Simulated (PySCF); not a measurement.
CH4N, charge -1, singlet, at a GFN2-xTB geometry; M062X/6-31+G*, IEF-PCM(methanol) run with PySCF.

Here is a job for PySCF.
```python
from pyscf import gto, scf, dft, solvent

mol = gto.Mole()
mol.atom = '''
    C    -0.081984    0.828586   -0.006812
    N     0.046891   -0.731902    0.006198
    H    -0.498121   -1.028548    0.823905
    H    -0.509639   -1.043023   -0.798264
    H     0.592027    1.119620    0.875268
    H     0.579398    1.103748   -0.903426
'''
mol.basis = '6-31+g*'
mol.charge = -1
mol.spin = 0
mol.verbose = 4
mol.build()

mf = dft.RKS(mol)
mf.xc = 'm062x'
mf = mf.PCM()
mf.with_solvent.method = 'IEF-PCM'
mf.with_solvent.eps = 32.613
mf.kernel()
```

**Question.** Predict the main parts of the log of this PySCF run.

**Answer.** 
```
PySCF version 2.14.0

[INPUT] verbose = 4
[INPUT] num. atoms = 6
[INPUT] num. electrons = 18
[INPUT] charge = -1
[INPUT] spin (= nelec alpha-beta = 2S) = 0
[INPUT] symmetry False subgroup None
[INPUT] Mole.unit = angstrom
[INPUT] Symbol           X                Y                Z      unit          X                Y                Z       unit  Magmom
[...]
nuclear repulsion = 34.924186680082
number of shells = 24
number of NR pGTOs = 78
number of NR cGTOs = 44
basis = 6-31+g*
ecp = {}

******** <class 'pyscf.solvent._attach_solvent.PCMRKS'> ********
method = PCMRKS
initial guess = minao
damping factor = 0
level_shift factor = 0
DIIS = <class 'pyscf.scf.diis.CDIIS'>
diis_start_cycle = 1
diis_space = 8
diis_damp = 0
SCF conv_tol = 1e-09
SCF conv_tol_grad = None
SCF max_cycles = 50
direct_scf = True
direct_scf_tol = 1e-13
XC library pyscf.dft.libxc version 7.1.2
    S. Lehtola, C. Steigemann, M. J. T. Oliveira, and M. A. L. Marques,  SoftwareX 7, 1–5 (2018)
XC functionals = m062x
    Y. Zhao and D. G. Truhlar,  Theor. Chem. Acc. 120, 215 (2008)
    Y. Zhao and D. G. Truhlar,  Theor. Chem. Acc. 120, 215 (2008)
radial grids:
    Treutler-Ahlrichs [JCP 102, 346 (1995); DOI:10.1063/1.469408] (M4) radial grids

becke partition: Becke, JCP 88, 2547 (1988); DOI:10.1063/1.454033
pruning grids: <function nwchem_prune>
grids dens level: 3
symmetrized grids: False
atomic radii adjust function: <function treutler_atomic_radii_adjust>
small_rho_cutoff = 0
******** <class 'pyscf.solvent.pcm.PCM'> (In testing) ********

WARN: PCM is an experimental feature. It is still in testing.
Features and APIs may be changed in the future.

lebedev_order = 29 (302 grids per sphere)
eps = 32.613
frozen = False
Set gradient conv threshold to 3.16228e-05
Initial guess from minao.
tot grids = 67256
PCM E_diel = -0.000230438405097901
Solvent Energy = -0.000230438405097901
init E= -94.9580269707242
[...]
PCM E_diel = -0.124179907514127
Solvent Energy = -0.124179907514127
cycle= 1 E= -95.1666283854515  delta_E= -0.209  |g|= 0.414  |ddm|= 1.97
[...]
PCM E_diel = -0.104436161836201
Solvent Energy = -0.104436161836201
cycle= 2 E= -95.1638751427509  delta_E= 0.00275  |g|= 0.472  |ddm|= 1.21
[...]
PCM E_diel = -0.114989933096028
Solvent Energy = -0.114989933096028
cycle= 3 E= -95.225317197261  delta_E= -0.0614  |g|= 0.026  |ddm|= 0.573
[...]
PCM E_diel = -0.115104739661599
Solvent Energy = -0.115104739661599
cycle= 4 E= -95.2257119944398  delta_E= -0.000395  |g|= 0.00912  |ddm|= 0.0885
[...]
PCM E_diel = -0.115355714707669
Solvent Energy = -0.115355714707669
cycle= 5 E= -95.2258045785078  delta_E= -9.26e-05  |g|= 0.00641  |ddm|= 0.0592
[...]
PCM E_diel = -0.115512486459422
Solvent Energy = -0.115512486459422
cycle= 6 E= -95.2258254831683  delta_E= -2.09e-05  |g|= 0.00197  |ddm|= 0.0218
[...]
PCM E_diel = -0.115594788610504
Solvent Energy = -0.115594788610504
cycle= 7 E= -95.2258307237861  delta_E= -5.24e-06  |g|= 0.000339  |ddm|= 0.0192
[...]
PCM E_diel = -0.115610449258321
Solvent Energy = -0.115610449258321
cycle= 8 E= -95.2258310148106  delta_E= -2.91e-07  |g|= 6.18e-05  |ddm|= 0.0059
[...]
PCM E_diel = -0.115610668002672
Solvent Energy = -0.115610668002672
cycle= 9 E= -95.2258310208819  delta_E= -6.07e-09  |g|= 1.23e-05  |ddm|= 0.000883
[...]
PCM E_diel = -0.115610613969654
Solvent Energy = -0.115610613969654
cycle= 10 E= -95.2258310212005  delta_E= -3.19e-10  |g|= 3.34e-06  |ddm|= 0.000179
[...]
PCM E_diel = -0.115610525315052
Solvent Energy = -0.115610525315052
Extra cycle  E= -95.2258310212184  delta_E= -1.79e-11  |g|= 1.65e-06  |ddm|= 2.4e-05
converged SCF energy = -95.2258310212184
```
